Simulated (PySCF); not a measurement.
Dipole response of At⁻ (astatine, charge -1)

[Rn], closed-shell 1S. Calculation: PySCF 2.14, in aug-cc-pwCVTZ-DK3; the spin-free X2C one-electron Hamiltonian (Gaussian nucleus). Coupled (time-dependent) response in atomic units; α is the mean over directions.

```csv
method,mean α (bohr³),C₆ (like pair),S(−4)
PBE0,75.01,1220,1301
```

S(−4) is the Cauchy moment in α(ω) = α(0) + S(−4) ω² + …

α(iu) at PBE0:

```
u (hartree)  α(iu) (bohr³)
          0          75.01
     0.0500          71.96
      0.100          64.67
      0.200          48.16
      0.300          35.38
      0.500          20.60
      0.750          12.27
       1.00          8.292
       1.50          4.728
       2.00          3.169
       3.00          1.776
       5.00         0.8078
```

A single London oscillator, α(iu) = α/(1 + u²/ω²), gives C₆ = (3/4) ω α². Matching the computed C₆ needs ω = 4 × 1220 / (3 × 75.01²) = 0.289 hartree.

For an ion, C₆ is the dispersion term alone; charge-induced terms of lower order in 1/R come first.

Spin-orbit coupling, which splits the p, d and f shells strongly at this Z, is absent.
